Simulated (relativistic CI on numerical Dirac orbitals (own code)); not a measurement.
Computed by Dirac-Coulomb-Breit CI, KLI orbitals optimised for each configuration, QED by a radiative potential, unscaled Slater integrals (own radial code, finite nucleus).

Configuration list (outside the closed core [Kr]): 4d¹⁰4f¹⁴5s, 4d¹⁰4f¹⁴5p, 4d¹⁰4f¹⁴5d, 4d¹⁰4f¹³5s², 4d¹⁰4f¹⁴5f, 4d¹⁰4f¹⁴5g, 4d¹⁰4f¹³5s5p, 4d⁹4f¹⁴5s², 4d¹⁰4f¹⁴6s, 4d¹⁰4f¹³5s5d, 4d¹⁰4f¹⁴6p, 4d¹⁰4f¹³5s5f, 4d⁹4f¹⁴5s5p, 4d¹⁰4f¹⁴6d, 4d¹⁰4f¹³5s6s, 4d¹⁰4f¹⁴6f, 4d¹⁰4f¹³5s5g. Double excitations out of closed p, d and f shells are left out; levels of such configurations are missing from the list, as are those of other unlisted configurations, and high levels can miss mixing partners.

At this charge energies of transitions that change n are usually good to better than 1 %, and those within a shell (Δn = 0) to a few per cent.

Outline of the computed level scheme of Fl LIV. Lowest level of each configuration: 4d¹⁰4f¹⁴5s ²S1/2 at 0.00 eV; 4d¹⁰4f¹⁴5p ²P°1/2 at 117.97 eV; 4d¹⁰4f¹³5s² ²F°7/2 at 415.50 eV; 4d¹⁰4f¹³5s5p ⁴D7/2 at 520.41 eV; 4d¹⁰4f¹⁴5d ²D3/2 at 612.17 eV; 4d¹⁰4f¹⁴5f ²F°5/2 at 879.71 eV; 4d⁹4f¹⁴5s² ²D5/2 at 966.16 eV; 4d¹⁰4f¹³5s5d ⁴P°5/2 at 1018.18 eV; 4d¹⁰4f¹⁴6s ²S1/2 at 1044.85 eV.

Some strong electric-dipole decays among the lowest 45 levels: 4d¹⁰4f¹⁴6s ²S1/2 → 4d¹⁰4f¹⁴5p ²P°3/2 (1.1e+13 s⁻¹); 4d⁹4f¹⁴5s² ²D5/2 → 4d¹⁰4f¹³5s² ²F°7/2 (7.1e+12 s⁻¹); 4d¹⁰4f¹⁴5d ²D3/2 → 4d¹⁰4f¹⁴5p ²P°1/2 (7.1e+12 s⁻¹); 4d¹⁰4f¹³5s5d ²H°11/2 → 4d¹⁰4f¹³5s5p ²G9/2 (7.1e+12 s⁻¹); 4d¹⁰4f¹³5s5p ²F7/2 → 4d¹⁰4f¹³5s² ²F°7/2 (6.9e+12 s⁻¹); 4d¹⁰4f¹³5s5p ²F5/2 → 4d¹⁰4f¹³5s² ²F°5/2 (6.8e+12 s⁻¹); 4d¹⁰4f¹³5s5p ²G9/2 → 4d¹⁰4f¹³5s² ²F°7/2 (6.7e+12 s⁻¹); 4d¹⁰4f¹³5s5p ²G7/2 → 4d¹⁰4f¹³5s² ²F°5/2 (6.6e+12 s⁻¹).

LS names give the leading component of a level, which can be under half, so a name can repeat, a term be missing and a line seem to break the LS rules.

The run behind this took 1.3 s of wall time on one thread of Arm Neoverse V1. The host was shared with other jobs, which can slow a run.
